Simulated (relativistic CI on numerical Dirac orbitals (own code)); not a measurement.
**Energy levels of Fm XXXI**

These numbers are calculated, not measured: Dirac-Coulomb-Breit CI, orbitals from a KLI potential per configuration, model QED, unscaled Slater integrals (own radial code, finite nucleus).

Configuration list (outside the closed core [Kr] 4d10 4f14): 5s²5p⁶5d², 5s²5p⁶5d5f, 5s²5p⁵5d³, 5s²5p⁶5d6s, 5s²5p⁶5d5g, 5s5p⁶5d³, 5s²5p⁵5d²5f, 5s²5p⁶5d6p, 5s²5p⁶5f6s, 5s²5p⁵5d²5g, 5s5p⁶5d²5f, 5s²5p⁶5f², 5s²5p⁵5f³, 5s²5p⁶6s², 5s²5p⁵5f6s². Double excitations out of closed p, d and f shells are left out; levels of such configurations are missing from the list, as are those of other unlisted configurations, and high levels can miss mixing partners. These lack a partner that the ground configuration has and come out too high: 5s²5p⁵5d²5g, 5s5p⁶5d²5f.

The lowest level is 5s²5p⁶5d² ³F2, with 73 % of that term; Hund's rules for 5s²5p⁶5d² give ³F with J = 2, in agreement.

| No. | Configuration | Term | J | E (cm⁻¹) | % | Next component (%) | Landé g | jj configuration (%) |
| --- | --- | --- | --- | --- | --- | --- | --- | --- |
| 1 | 5s²5p⁶5d² | ³F | 2 | 0 | 73 | 23 ¹D | 0.769 | 5d3/2^2 (99) |
| 2 | 5s²5p⁶5d² | ³P | 0 | 48870 | 71 | 29 ¹S |  | 5d3/2^2 (98) |
| 3 | 5s²5p⁶5d² | ³F | 3 | 150536 | 99 | 1 5s²5p⁵5d²5f ³F | 1.081 | 5d3/2 5d5/2 (99) |
| 4 | 5s²5p⁶5d² | ³P | 2 | 172288 | 49 | 29 ¹D | 1.177 | 5d3/2 5d5/2 (99) |
| 5 | 5s²5p⁶5d² | ³P | 1 | 179792 | 99 | 1 5s²5p⁵5d²5f ³P | 1.498 | 5d3/2 5d5/2 (99) |
| 6 | 5s²5p⁶5d² | ¹G | 4 | 180587 | 70 | 30 ³F | 1.072 | 5d3/2 5d5/2 (98) |
| 7 | 5s²5p⁶5d² | ³F | 4 | 319107 | 70 | 30 ¹G | 1.173 | 5d5/2^2 (98) |
| 8 | 5s²5p⁶5d² | ¹D | 2 | 335816 | 47 | 47 ³P | 1.213 | 5d5/2^2 (99) |
| 9 | 5s²5p⁶5d² | ¹S | 0 | 391996 | 71 | 29 ³P |  | 5d5/2^2 (98) |
| 10 | 5s²5p⁵5d³ | ³D° | 2 | 1016382 | 27 | 21 ⁵F° | 1.110 | 5p3/2^3 5d3/2^3 (95) |
| 11 | 5s²5p⁵5d³ | ⁵D° | 1 | 1027572 | 30 | 20 ³P° | 1.008 | 5p3/2^3 5d3/2^3 (91) |
| 12 | 5s²5p⁵5d³ | ⁵D° | 0 | 1036311 | 53 | 41 ³P° |  | 5p3/2^3 5d3/2^3 (95) |
| 13 | 5s²5p⁵5d³ | ³F° | 3 | 1045919 | 25 | 17 ³G° | 1.071 | 5p3/2^3 5d3/2^3 (96) |
| 14 | 5s²5p⁵5d³ | ⁵F° | 3 | 1142479 | 37 | 27 ⁵D° | 1.298 | 5p3/2^3 5d3/2^2 5d5/2 (96) |
| 15 | 5s²5p⁵5d³ | ⁵S° | 2 | 1155722 | 31 | 21 ³P° | 1.601 | 5p3/2^3 5d3/2^2 5d5/2 (95) |
| 16 | 5s²5p⁵5d³ | ⁵G° | 4 | 1158059 | 31 | 26 ⁵F° | 1.207 | 5p3/2^3 5d3/2^2 5d5/2 (96) |
| 17 | 5s²5p⁵5d³ | ³F° | 2 | 1170185 | 40 | 36 ⁵D° | 1.052 | 5p3/2^3 5d3/2^2 5d5/2 (95) |
| 18 | 5s²5p⁵5d³ | ⁵D° | 1 | 1174550 | 40 | 36 ³D° | 0.971 | 5p3/2^3 5d3/2^2 5d5/2 (97) |
| 19 | 5s²5p⁵5d³ | ³G° | 5 | 1179412 | 31 | 30 ³H° | 1.164 | 5p3/2^3 5d3/2^2 5d5/2 (95) |
| 20 | 5s²5p⁵5d³ | ³P° | 0 | 1181958 | 41 | 35 ⁵D° |  | 5p3/2^3 5d3/2^2 5d5/2 (92) |
| 21 | 5s²5p⁵5d³ | ³G° | 3 | 1182081 | 44 | 27 ³F° | 1.014 | 5p3/2^3 5d3/2^2 5d5/2 (96) |
| 22 | 5s²5p⁵5d³ | ³F° | 4 | 1183064 | 31 | 18 ¹G° | 1.115 | 5p3/2^3 5d3/2^2 5d5/2 (96) |
| 23 | 5s²5p⁵5d³ | ³H° | 6 | 1185546 | 44 | 24 ³I° | 1.125 | 5p3/2^3 5d3/2^2 5d5/2 (98) |
| 24 | 5s²5p⁵5d³ | ³G° | 4 | 1202616 | 31 | 20 ³F° | 1.105 | 5p3/2^3 5d3/2^2 5d5/2 (97) |
| 25 | 5s²5p⁵5d³ | ³D° | 2 | 1205941 | 32 | 24 ¹D° | 1.203 | 5p3/2^3 5d3/2^2 5d5/2 (96) |
| 26 | 5s²5p⁵5d³ | ³S° | 1 | 1206193 | 33 | 27 ³P° | 1.633 | 5p3/2^3 5d3/2^2 5d5/2 (96) |
| 27 | 5s²5p⁵5d³ | ³G° | 3 | 1208219 | 25 | 20 ⁵D° | 1.164 | 5p3/2^3 5d3/2^2 5d5/2 (94) |
| 28 | 5s²5p⁵5d³ | ³G° | 5 | 1227665 | 32 | 29 ¹H° | 1.084 | 5p3/2^3 5d3/2^2 5d5/2 (97) |
| 29 | 5s²5p⁵5d³ | ³F° | 4 | 1241258 | 31 | 27 ⁵D° | 1.217 | 5p3/2^3 5d3/2^2 5d5/2 (92) |
| 30 | 5s²5p⁵5d³ | ³P° | 2 | 1251442 | 34 | 20 ³D° | 1.268 | 5p3/2^3 5d3/2^2 5d5/2 (95) |
| 31 | 5s²5p⁵5d³ | ³G° | 3 | 1255078 | 54 | 16 ¹F° | 0.854 | 5p3/2^3 5d3/2^2 5d5/2 (73) |
| 32 | 5s²5p⁵5d³ | ³D° | 3 | 1278274 | 40 | 17 ⁵P° | 1.237 | 5p3/2^3 5d3/2^2 5d5/2 (90) |
| 33 | 5s²5p⁵5d³ | ³F° | 2 | 1284822 | 40 | 17 ¹D° | 0.830 | 5p3/2^3 5d3/2^2 5d5/2 (75) |
| 34 | 5s²5p⁵5d³ | ⁵F° | 4 | 1300602 | 25 | 25 ³G° | 1.243 | 5p3/2^3 5d3/2 5d5/2^2 (95) |
| 35 | 5s²5p⁵5d³ | ³D° | 1 | 1308997 | 31 | 22 ³P° | 0.822 | 5p3/2^3 5d3/2^2 5d5/2 (87) |
| 36 | 5s²5p⁵5d³ | ³D° | 2 | 1312166 | 31 | 22 ³F° | 1.268 | 5p3/2^3 5d3/2 5d5/2^2 (97) |
| 37 | 5s²5p⁵5d³ | ⁵G° | 5 | 1314821 | 37 | 25 ⁵F° | 1.217 | 5p3/2^3 5d3/2 5d5/2^2 (93) |
| 38 | 5s²5p⁵5d³ | ⁵G° | 6 | 1326529 | 51 | 26 ³I° | 1.188 | 5p3/2^3 5d3/2 5d5/2^2 (96) |
| 39 | 5s²5p⁵5d³ | ³D° | 1 | 1326775 | 40 | 20 ¹P° | 0.896 | 5p3/2^3 5d3/2^2 5d5/2 (64) |
| 40 | 5s²5p⁵5d³ | ³G° | 3 | 1336454 | 21 | 21 ⁵D° | 1.174 | 5p3/2^3 5d3/2 5d5/2^2 (94) |
| 41 | 5s²5p⁵5d³ | ³D° | 2 | 1336901 | 33 | 13 ³P° | 1.285 | 5p3/2^3 5d3/2 5d5/2^2 (92) |
| 42 | 5s²5p⁵5d³ | ³P° | 1 | 1340731 | 58 | 17 ⁵D° | 1.418 | 5p3/2^3 5d3/2 5d5/2^2 (89) |
| 43 | 5s²5p⁵5d³ | ³G° | 4 | 1342223 | 32 | 25 ³F° | 1.164 | 5p3/2^3 5d3/2 5d5/2^2 (95) |
| 44 | 5s²5p⁵5d³ | ³I° | 7 | 1344790 | 100 |  | 1.140 | 5p3/2^3 5d3/2 5d5/2^2 (100) |
| 45 | 5s²5p⁵5d³ | ³G° | 5 | 1344848 | 36 | 33 ³H° | 1.158 | 5p3/2^3 5d3/2 5d5/2^2 (96) |

Energies count from the lowest computed level; ° marks odd parity. Filled j subshells are mostly left out of the jj labels.

The mean weight of the leading LS term, summed over parents, in these 45 levels is 44 %, and that of the leading jj configuration (from the same eigenvectors) 94 %, so jj coupling describes them better and the LS labels are nominal.

At this charge energies of transitions that change n are usually good to better than 1 %, and those within a shell (Δn = 0) to a few per cent. Terms inside the open d or f shell come out 10 to 20 % too wide with unscaled integrals.

LS names give the leading component of a level, which can be under half, so a name can repeat, a term be missing and a line seem to break the LS rules.

Run time: the calculation behind this took 2.8 s on one thread of Arm Neoverse N1. The host was shared, so the time is rough.
